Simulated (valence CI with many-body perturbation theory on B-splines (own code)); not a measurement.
## E1 transitions of Po⁺

Computed by valence CI with perturbative core correlation (CI+MBPT): five valence electrons over a frozen Dirac-Fock core [Xe] 4f14 5d10, radial functions for each j: 11 s, 11 p, 10 d, 8 f, 5 g, 2 h, with the one-electron correlation potential Σ1, the two-electron term Σ2, the three-electron term Σ3, Breit, model QED; selected CI, second order for the rest, scaled by the run's own slope (own B-spline code, finite nucleus).

Mean errors against measured p-block spectra of neutral and singly charged atoms are about 60 cm⁻¹ for light ones, 150 cm⁻¹ for heavy ones and 200 to 350 for 6p and 7p shells, the worst levels three or four times that. Among the levels kept, up to 2300 cm⁻¹ of a level comes from second order outside the variational space, and about a tenth of that is noise between levels of different J, which matters for small intervals.

Lines 1 to 50 of 552 in falling wavelength, among levels below 119929 cm⁻¹, chosen from the strongest by gf and those to the six lowest levels. Wavelengths and rates use the calculated energies, so an error of 300 cm⁻¹ moves a line at 4857 nm by 15 % and its rate by three times that or more. Electric multipoles are in the length gauge, E1 and E2 with the static RPA response of the core. Weak lines are less certain than strong ones. Lines between different terms over intervals too small for the method are left out, as are lines whose strength nearly cancels. Where a level lies close to another of its J and parity, the split of strength between their lines is uncertain. The highest levels of a list are the least certain.

Levels are named by their leading jj configuration (3d3/2^4 stands for four electrons in 3d with j = 3/2), which in mixed levels can hold well under half, so a name can repeat and another be missing. Letters in brackets count levels of one name in rising energy.

```
λ vac (nm)                               Upper                               Lower   A (s⁻¹)  S (a.u.)
      4857  (6s^2 6p1/2 6p3/2 6d5/2) J=3/2 [b]          (6s^2 6p1/2^2 8p1/2) J=1/2  1.07e+05  2.41e+01
      4793         (6s^2 6p1/2^2 10p3/2) J=3/2            (6s^2 6p1/2^2 10s) J=1/2  2.42e+06  5.26e+02
      4689         (6s^2 6p1/2^2 10p1/2) J=1/2         (6s^2 6p1/2 6p3/2 8s) J=1/2  2.23e+05  2.27e+01
      4607      (6s^2 6p1/2 6p3/2 7p1/2) J=5/2          (6s^2 6p1/2^2 7d3/2) J=3/2  9.04e+04  2.62e+01
      4546  (6s^2 6p1/2 6p3/2 6d5/2) J=3/2 [b]  (6s^2 6p1/2 6p3/2 7p3/2) J=5/2 [a]  3.69e+04  6.85e+00
      4391          (5f7/2 6s^2 6p1/2^2) J=7/2  (6s^2 6p1/2 6p3/2 6d3/2) J=5/2 [b]  2.37e+05  7.92e+01
      4365          (6s^2 6p1/2^2 9p3/2) J=3/2          (6s 6p1/2^2 6p3/2^2) J=1/2  1.64e+05  2.69e+01
      4322  (6s^2 6p1/2 6p3/2 7p3/2) J=3/2 [b]          (6s^2 6p1/2^2 7d5/2) J=5/2  1.25e+05  2.00e+01
      4276          (6s^2 6p1/2^2 9p3/2) J=3/2         (6s^2 6p3/2^2 7s) J=3/2 [b]  3.62e+04  5.59e+00
      4252            (6s^2 6p1/2^2 11s) J=1/2         (6s^2 6p1/2^2 10p1/2) J=1/2  2.03e+06  1.54e+02
      4144          (6s^2 6p1/2^2 7f5/2) J=5/2          (6s^2 6p3/2^2 6d3/2) J=3/2  8.72e+04  1.84e+01
      4090          (6s^2 6p3/2^2 6d3/2) J=3/2          (6s^2 6p1/2^2 9p1/2) J=1/2  4.98e+04  6.72e+00
      4037  (6s^2 6p1/2 6p3/2 6d5/2) J=5/2 [b]  (6s^2 6p1/2 6p3/2 7p3/2) J=3/2 [a]  2.43e+04  4.73e+00
      3927          (6s^2 6p1/2^2 7d5/2) J=5/2          (5f7/2 6s^2 6p1/2^2) J=7/2  4.05e+05  7.26e+01
      3919         (6s^2 6p1/2 6p3/2 8s) J=1/2          (6s^2 6p1/2^2 9p3/2) J=3/2  3.36e+05  1.99e+01
      3781         (6s^2 6p1/2^2 10p3/2) J=3/2         (6s^2 6p1/2 6p3/2 8s) J=1/2  3.86e+05  4.12e+01
      3616  (6s^2 6p1/2 6p3/2 7p3/2) J=5/2 [b]  (6s^2 6p1/2 6p3/2 6d5/2) J=5/2 [b]  4.50e+04  6.30e+00
      3496  (6s^2 6p1/2 6p3/2 6d5/2) J=3/2 [b]          (5f5/2 6s^2 6p1/2^2) J=5/2  1.35e+05  1.14e+01
      3435      (6s^2 6p1/2 6p3/2 7p3/2) J=7/2  (6s^2 6p1/2 6p3/2 6d5/2) J=7/2 [b]  2.61e+04  4.18e+00
      3353          (6s^2 6p3/2^2 6d3/2) J=3/2          (6s^2 6p1/2^2 6f5/2) J=5/2  3.73e+04  2.78e+00
      3329  (6s^2 6p1/2 6p3/2 6d5/2) J=5/2 [b]  (6s^2 6p1/2 6p3/2 7p3/2) J=5/2 [a]  4.58e+04  5.00e+00
      3307          (6s^2 6p1/2^2 9p1/2) J=1/2             (6s^2 6p1/2^2 9s) J=1/2  4.03e+06  1.44e+02
      3304             (6s^2 6p1/2^2 9s) J=1/2  (6s^2 6p1/2 6p3/2 7p3/2) J=3/2 [b]  8.39e+04  2.99e+00
      3297          (6s^2 6p1/2^2 8p3/2) J=3/2          (6s^2 6p1/2^2 7d3/2) J=3/2  1.99e+05  1.41e+01
      3224          (6s^2 6p1/2^2 7d5/2) J=5/2          (5f5/2 6s^2 6p1/2^2) J=5/2  3.48e+04  3.45e+00
      3216  (6s^2 6p1/2 6p3/2 6d5/2) J=5/2 [b]          (5f7/2 6s^2 6p1/2^2) J=7/2  1.00e+05  9.86e+00
      3216          (6s^2 6p1/2^2 8d3/2) J=3/2  (6s^2 6p1/2 6p3/2 7p3/2) J=1/2 [b]  7.96e+04  5.22e+00
      3216         (6s^2 6p1/2^2 10p1/2) J=1/2          (6s^2 6p3/2^2 6d3/2) J=3/2  1.11e+05  3.65e+00
      3215            (6s^2 6p1/2^2 10s) J=1/2          (6s^2 6p1/2^2 9p3/2) J=3/2  6.91e+06  2.27e+02
      3130      (6s^2 6p1/2 6p3/2 7p1/2) J=5/2  (6s^2 6p1/2 6p3/2 6d3/2) J=5/2 [b]  1.29e+05  1.17e+01
      2922         (6s^2 6p1/2 6p3/2 8s) J=1/2          (6s^2 6p1/2^2 9p1/2) J=1/2  2.82e+05  6.94e+00
      2838          (6s^2 6p1/2^2 6f5/2) J=5/2         (6s^2 6p3/2^2 7s) J=3/2 [a]  5.28e+05  3.57e+01
      2801  (6s^2 6p1/2 6p3/2 7p3/2) J=5/2 [b]  (6s^2 6p1/2 6p3/2 6d5/2) J=3/2 [b]  7.35e+04  4.78e+00
      2746             (6s^2 6p3/2^2 7s) J=5/2  (6s^2 6p1/2 6p3/2 7p1/2) J=3/2 [b]  3.79e+04  2.32e+00
      2730         (6s^2 6p3/2^2 7s) J=3/2 [a]  (6s^2 6p1/2 6p3/2 7p1/2) J=3/2 [b]  1.46e+05  5.86e+00
      2717          (6s^2 6p1/2^2 6f7/2) J=7/2             (6s^2 6p3/2^2 7s) J=5/2  1.05e+05  8.29e+00
      2568          (6s^2 6p1/2^2 9p3/2) J=3/2             (6s^2 6p1/2^2 9s) J=1/2  7.32e+06  2.45e+02
      2567  (6s^2 6p1/2 6p3/2 7p1/2) J=3/2 [a]  (6s^2 6p1/2 6p3/2 6d5/2) J=3/2 [a]  5.87e+04  1.96e+00
      2512            (6s^2 6p1/2^2 10s) J=1/2          (6s^2 6p1/2^2 9p1/2) J=1/2  4.35e+06  6.81e+01
      2465          (6s^2 6p1/2^2 8p3/2) J=3/2  (6s^2 6p1/2 6p3/2 6d3/2) J=5/2 [b]  2.24e+06  6.62e+01
      2463          (6s^2 6p1/2^2 9p1/2) J=1/2         (6s^2 6p3/2^2 7s) J=3/2 [a]  6.81e+05  1.00e+01
      2296          (6s^2 6p1/2^2 9d3/2) J=3/2          (6s^2 6p1/2^2 9p3/2) J=3/2  1.65e+06  3.94e+01
      2258      (6s^2 6p1/2 6p3/2 7p1/2) J=1/2      (6s^2 6p1/2 6p3/2 6d3/2) J=1/2  5.08e+05  5.77e+00
      2222  (6s^2 6p1/2 6p3/2 7p3/2) J=5/2 [b]  (6s^2 6p1/2 6p3/2 6d5/2) J=7/2 [b]  1.60e+06  5.19e+01
      2179          (6s^2 6p1/2^2 9d5/2) J=5/2          (6s^2 6p1/2^2 9p3/2) J=3/2  9.53e+06  2.92e+02
      2160          (6s 6p1/2^2 6p3/2^2) J=1/2  (6s^2 6p1/2 6p3/2 7p3/2) J=3/2 [b]  5.52e+05  5.49e+00
      2128             (6s^2 6p1/2^2 9s) J=1/2  (6s^2 6p1/2 6p3/2 7p1/2) J=3/2 [b]  3.08e+06  2.93e+01
      2064          (5f7/2 6s^2 6p1/2^2) J=7/2      (6s^2 6p1/2 6p3/2 6d5/2) J=9/2  8.73e+04  3.03e+00
      2052          (6s^2 6p1/2^2 7f5/2) J=5/2          (5g7/2 6s^2 6p1/2^2) J=7/2  7.65e+05  1.96e+01
      2041          (6s^2 6p1/2^2 7f5/2) J=5/2          (6s^2 6p1/2^2 8d5/2) J=5/2  9.44e+05  2.38e+01
```

Time and hardware: the calculation behind this took 8.1 min (wall time) on one thread of Intel Xeon at 2.3 GHz. The host was shared with other jobs.
